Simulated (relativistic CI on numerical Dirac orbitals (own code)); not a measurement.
# Electric-dipole transitions in Cm²³⁺

These numbers are calculated, not measured: Dirac-Coulomb-Breit CI, orbitals from a KLI potential per configuration, model QED (radiative potential, 1s self-energy scaled to tabulated hydrogen-like ionisation energies), unscaled Slater integrals (own radial code, finite nucleus).

Configuration list (outside the closed core [Kr] 4d10 4f14): 5s²5p⁶5d⁵, 5s²5p⁶5d⁴5f, 5s²5p⁵5d⁶, 5s²5p⁶5d⁴6p, 5s²5p⁶5d³5f6s, 5s²5p⁶5d³6s6p, 5s²5p⁶5d³6s², 5s²5p⁶5d²5f6s², 5s²5p⁶5d²6s²6p, 5p⁶5d⁷, 5p⁵5d⁸. Double excitations out of closed p, d and f shells are left out; levels of such configurations are missing from the list, as are those of other unlisted configurations, and high levels can miss mixing partners.

| λ vac (nm) | Lower | Upper | A (s⁻¹) | E lower (eV) | E upper (eV) |
| --- | --- | --- | --- | --- | --- |
| 8.5864 | 5s²5p⁶5d⁵ ⁶S5/2 [2] | 5s²5p⁶5d⁴5f ⁴G°7/2 [143] | 2.45e+10 | 10.181 | 154.577 |
| 8.6364 | 5s²5p⁶5d⁵ ⁶S5/2 [2] | 5s²5p⁵5d⁶ ²F°7/2 [136] | 2.84e+10 | 10.181 | 153.742 |
| 8.6540 | 5s²5p⁶5d⁵ ⁴G7/2 [3] | 5s²5p⁶5d⁴5f ²H°9/2 [155] | 1.84e+10 | 13.426 | 156.693 |
| 8.6778 | 5s²5p⁶5d⁵ ⁶S5/2 [2] | 5s²5p⁶5d⁴5f ⁴D°7/2 [132] | 3.77e+10 | 10.181 | 153.056 |
| 8.8007 | 5s²5p⁶5d⁵ ⁴G9/2 [6] | 5s²5p⁶5d⁴5f ²H°11/2 [151] | 4.16e+10 | 15.179 | 156.059 |
| 8.8258 | 5s²5p⁶5d⁵ ⁶S5/2 [2] | 5s²5p⁵5d⁶ ⁴D°5/2 [116] | 2.86e+10 | 10.181 | 150.661 |
| 8.8363 | 5s²5p⁶5d⁵ ²H11/2 [5] | 5s²5p⁵5d⁶ ²G°9/2 [141] | 2.41e+10 | 14.079 | 154.390 |
| 8.8795 | 5s²5p⁶5d⁵ ⁴G7/2 [3] | 5s²5p⁶5d⁴5f ⁴D°7/2 [132] | 2.37e+10 | 13.426 | 153.056 |
| 8.8955 | 5s²5p⁶5d⁵ ²H11/2 [5] | 5s²5p⁶5d⁴5f ⁴L°13/2 [134] | 7.36e+10 | 14.079 | 153.458 |
| 8.9434 | 5s²5p⁶5d⁵ ⁴D5/2 [7] | 5s²5p⁶5d⁴5f ⁴G°7/2 [143] | 4.28e+10 | 15.945 | 154.577 |
| 8.9820 | 5s²5p⁶5d⁵ ⁴P5/2 [1] | 5s²5p⁶5d⁴5f ⁴G°7/2 [60] | 5.94e+10 | 0.000 | 138.036 |
| 9.0046 | 5s²5p⁶5d⁵ ²H11/2 [5] | 5s²5p⁶5d⁴5f ⁴H°11/2 [122] | 4.77e+10 | 14.079 | 151.768 |
| 9.0345 | 5s²5p⁶5d⁵ ⁴G7/2 [3] | 5s²5p⁵5d⁶ ⁴D°5/2 [116] | 2.89e+10 | 13.426 | 150.661 |
| 9.1557 | 5s²5p⁶5d⁵ ²H11/2 [5] | 5s²5p⁵5d⁶ ⁴F°9/2 [106] | 2.20e+10 | 14.079 | 149.497 |
| 9.1606 | 5s²5p⁶5d⁵ ⁴G9/2 [6] | 5s²5p⁶5d⁴5f ⁶D°7/2 [114] | 5.05e+10 | 15.179 | 150.525 |
| 9.2741 | 5s²5p⁶5d⁵ ⁴G7/2 [3] | 5s²5p⁵5d⁶ ⁴P°5/2 [93] | 4.96e+10 | 13.426 | 147.114 |
| 9.2820 | 5s²5p⁶5d⁵ ⁴P5/2 [1] | 5s²5p⁶5d⁴5f ⁴G°5/2 [49] | 3.25e+10 | 0.000 | 133.574 |
| 9.2938 | 5s²5p⁶5d⁵ ²H11/2 [5] | 5s²5p⁶5d⁴5f ⁴F°9/2 [96] | 4.50e+10 | 14.079 | 147.484 |
| 9.2980 | 5s²5p⁶5d⁵ ⁴G9/2 [6] | 5s²5p⁶5d⁴5f ⁴H°7/2 [102] | 2.77e+10 | 15.179 | 148.524 |
| 9.3905 | 5s²5p⁶5d⁵ ²H11/2 [5] | 5s²5p⁶5d⁴5f ⁴K°11/2 [88] | 1.98e+10 | 14.079 | 146.110 |
| 9.4570 | 5s²5p⁶5d⁵ ⁶S5/2 [2] | 5s²5p⁵5d⁶ ⁶P°3/2 [72] | 5.79e+10 | 10.181 | 141.285 |
| 9.5174 | 5s²5p⁶5d⁵ ²H11/2 [5] | 5s²5p⁵5d⁶ ²G°9/2 [80] | 4.85e+10 | 14.079 | 144.349 |
| 9.5300 | 5s²5p⁶5d⁵ ⁴P5/2 [1] | 5s²5p⁵5d⁶ ⁴P°3/2 [45] | 7.05e+10 | 0.000 | 130.099 |
| 9.6359 | 5s²5p⁶5d⁵ ²F7/2 [9] | 5s²5p⁵5d⁶ ²F°5/2 [87] | 5.45e+10 | 17.229 | 145.898 |
| 9.6736 | 5s²5p⁶5d⁵ ⁴P5/2 [1] | 5s²5p⁵5d⁶ ²D°5/2 [43] | 5.31e+10 | 0.000 | 128.168 |
| 9.7051 | 5s²5p⁶5d⁵ ²H11/2 [5] | 5s²5p⁵5d⁶ ²H°11/2 [73] | 3.07e+10 | 14.079 | 141.830 |
| 9.7456 | 5s²5p⁶5d⁵ ⁶S5/2 [2] | 5s²5p⁵5d⁶ ²F°5/2 [57] | 3.90e+10 | 10.181 | 137.401 |
| 9.7611 | 5s²5p⁶5d⁵ ⁴G7/2 [3] | 5s²5p⁵5d⁶ ²F°7/2 [67] | 3.09e+10 | 13.426 | 140.445 |
| 9.7645 | 5s²5p⁶5d⁵ ²I11/2 [13] | 5s²5p⁵5d⁶ ²I°11/2 [131] | 2.57e+10 | 26.051 | 153.026 |
| 9.8178 | 5s²5p⁶5d⁵ ²I13/2 [16] | 5s²5p⁵5d⁶ ²I°13/2 [138] | 2.97e+10 | 27.636 | 153.921 |

Terms are leading LS components. Brackets give the number of a level in order of energy, since labels repeat. The list gives strong lines, with weight on those to low levels, without lines whose two gauges differ by over a factor of 2.5, among the lowest 200 of 1569 levels, so that lines to higher ones, which can be the strongest, are missing. Levels whose partners in the same complex of configurations lie outside the list can be far off, and so can their lines. Rates are taken at the computed energies, electric ones in the length gauge.

At this charge energies of transitions that change n are usually good to better than 1 %, and those within a shell (Δn = 0) to a few per cent. Terms inside the open d or f shell come out 10 to 20 % too wide with unscaled integrals.

LS names give the leading component of a level, which can be under half, so a name can repeat, a term be missing and a line seem to break the LS rules.

The calculation behind this took 1.5 s of wall time on one thread of Arm Neoverse V1. The host was shared, so the time is rough.
